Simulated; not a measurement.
Numerical settings for neutral lawrencium, [Rn] 5f14 7s2 7p1. Method: Dirac Kohn-Sham, PBE, spin-unpolarised, spherical densities, point nucleus; open shells are shared between the two j in proportion to 2j + 1; computed with a radial shooting solver on a logarithmic mesh with Libxc functionals. The defaults (mesh step 0.008 in ln r, mesh end at 40 bohr or more with all orbitals vanishing there, Anderson mixing 0.5 over 9 steps, residual threshold near 1e-9 with the energy settled to 1e-9 hartree or 1e-11 of itself, here a cap of 51 iterations) give E = -37785.475 hartree and 7p3/2 at -1.647 eV in 16 iterations. Run on one thread of a shared host, so times are rough (Arm Neoverse N1): 0.33 s of CPU time, 0.33 s wall, 16 iterations on 2728 mesh points. Changes against that run (0 stands for a change within the tolerance of the run):

[
 {"setting": "mesh step in ln r 0.012", "iterations": "16", "converged": "yes", "E (mhartree)": "0", "e(7p3/2) (meV)": "0", "CPU (s)": "0.23"},
 {"setting": "mesh step in ln r 0.03", "iterations": "16", "converged": "yes", "E (mhartree)": "+0.0329", "e(7p3/2) (meV)": "0", "CPU (s)": "0.11"},
 {"setting": "mesh step in ln r 0.05", "iterations": "16", "converged": "yes", "E (mhartree)": "+0.705", "e(7p3/2) (meV)": "-0.00406", "CPU (s)": "0.08"},
 {"setting": "mesh end (bohr) 5", "iterations": "16", "converged": "level above zero", "E (mhartree)": "+389", "e(7p3/2) (meV)": "+9.69e+03", "CPU (s)": "0.26"},
 {"setting": "mesh end (bohr) 3", "iterations": "14", "converged": "level above zero", "E (mhartree)": "+4.38e+03", "e(7p3/2) (meV)": "+6.34e+04", "CPU (s)": "0.23"},
 {"setting": "residual threshold 1e-13", "iterations": "22", "converged": "yes", "E (mhartree)": "0", "e(7p3/2) (meV)": "0", "CPU (s)": "0.4"},
 {"setting": "residual threshold 0.001", "iterations": "9", "converged": "yes", "E (mhartree)": "0", "e(7p3/2) (meV)": "-1.42", "CPU (s)": "0.24"},
 {"setting": "mixing 1", "iterations": "14", "converged": "yes", "E (mhartree)": "0", "e(7p3/2) (meV)": "0", "CPU (s)": "0.31"},
 {"setting": "linear mixing, mixing 0.05", "iterations": "51", "converged": "no", "E (mhartree)": "+9.44", "e(7p3/2) (meV)": "-113", "CPU (s)": "0.92"},
 {"setting": "linear mixing, mixing 0.8", "iterations": "51", "converged": "no", "E (mhartree)": "+5.4e+04", "e(7p3/2) (meV)": "-1.43e+05", "CPU (s)": "2.2"},
 {"setting": "mixing history 3", "iterations": "19", "converged": "yes", "E (mhartree)": "0", "e(7p3/2) (meV)": "0", "CPU (s)": "0.36"},
 {"setting": "iteration cap 2", "iterations": "2", "converged": "no", "E (mhartree)": "+2.22e+03", "e(7p3/2) (meV)": "-2.02e+03", "CPU (s)": "0.07"}
]

Settled on a wrong energy, with an occupied level pushed above zero by the early mesh end: mesh end (bohr) 5 (+0.389 hartree); mesh end (bohr) 3 (+4.38 hartree). Apart from these: no run marked as converged misses the energy by more than 1 mhartree. A mesh that ends early acts as a hard wall.
